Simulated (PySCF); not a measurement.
# Do core-level shifts follow atomic charges?

Compound: C8H9 (charge +1).
Atom-mapped SMILES: `[CH3:1][CH+:2][c:3]1[cH:4][cH:5][cH:6][cH:7][cH:8]1`

Binding energies: PySCF, delta-SCF UKS SCAN, pcX-2 on the ionised atom, pcseg-1 elsewhere, spin-free X2C. Charges: PBE0/pcSseg-1 ground-state density, for the ionised atom.

```
atom                  environment  C 1s (eV)  Mulliken (e)  IAO (e)  Hirshfeld (e)  ESP (e)
  C5           aromatic CH carbon     295.24        -0.051   -0.126         -0.003   -0.141
  C6           aromatic CH carbon     295.46        -0.004   -0.027         +0.059   +0.038
  C4           aromatic CH carbon     295.47        +0.042   -0.066         +0.025   -0.059
  C1                methyl carbon     295.73        -0.197   -0.430         -0.072   -0.500
  C3  substituted aromatic carbon     296.08        -0.245   -0.022         +0.013   +0.077
```

**Question.** How well does each charge scheme correlate with the binding energies over these sites?

**Answer.** ESP: r = 0.08, slope 0.1 eV per e; IAO: r = -0.05, slope -0.1 eV per e; Hirshfeld: r = -0.21, slope -1.4 eV per e; Mulliken: r = -0.82, slope -2.1 eV per e. On 5 points no scheme stands out.

**Question.** The point-charge model writes a binding energy as kq + V + constant, with V the potential of the other atoms' charges at the site. What does it give with the Mulliken charges?

**Answer.** V = Σ 14.40 eV Å × q/r over all other atoms: +5.54 eV at C5, +4.88 eV at C6, +3.70 eV at C4, +9.45 eV at C1, +6.30 eV at C3. Fitting binding energy − V to q gives k = 11.3 eV per e and leaves an rms residual of 1.33 eV, against 0.16 eV for the fit on q alone. The model has no term for differences in relaxation between sites.

Spin contamination (⟨S²⟩ against 0.75 for a pure doublet) is marked for C 1s of C6 (0.88), which makes this value less certain. The species carries charge +1, so core ionisation leaves charge +2. Isolated species at its PBE0-D3(BJ)/def2-SVP geometry (one conformer only).

The values belong to the conformer `[CH3:1][CH+:2][c:3]1[cH:4][cH:5][cH:6][cH:7][cH:8]1`: C1–C2–C3–C4 0°.

Of two timed runs behind this (inputs of 17 atoms), the shorter took 20 s of wall time and the longer 92 s, on one thread (processor not recorded). Among them: PBE0/pcSseg-1 NMR shielding, 20 s.
